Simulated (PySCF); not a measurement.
# Ionisation energy of Sg⁷¹⁺ by level of theory

Sg⁷¹⁺ [Ar] 3d10 4s2 4p5 [4p1/2^2 4p3/2^3, M_J = 3/2] → Sg⁷²⁺ [Ar] 3d10 4s2 4p4 [4p1/2^2 4p3/2^2, M_J = 2], as a difference of total energies. All numbers are calculated (PySCF 2.14, the two-component X2C-1e Hamiltonian, in an uncontracted even-tempered set (15 s from 15 bohr⁻², ratio 2.8; 14 p from 19 bohr⁻², ratio 2.8; 9 d from 34 bohr⁻², ratio 2.8; 4 f from 81 bohr⁻², ratio 3)). Correlated levels: [Ne] frozen; the 70 highest virtual spinors dropped. "Screened" scales the spin-orbit matrix elements by Boettger's factors to mimic the two-electron term; Breit and QED terms are absent.

```csv
method,ionisation energy (eV)
GHF (screened spin-orbit),5482.7
GMP2 (screened spin-orbit),5484.2
```

Breit and QED terms and the two-electron picture change are absent.

The labels give the starting determinants; with spin-orbit coupling the two ends relaxed to ⟨J²⟩ = 3.75, ⟨L²⟩ = 2.37, ⟨S²⟩ = 1.12 and ⟨J²⟩ = 6.00, ⟨L²⟩ = 3.62, ⟨S²⟩ = 1.66.

For comparison: 5490 ± 60 eV (theoretical estimate listed by NIST; NIST Atomic Spectra Database, ionization energies).
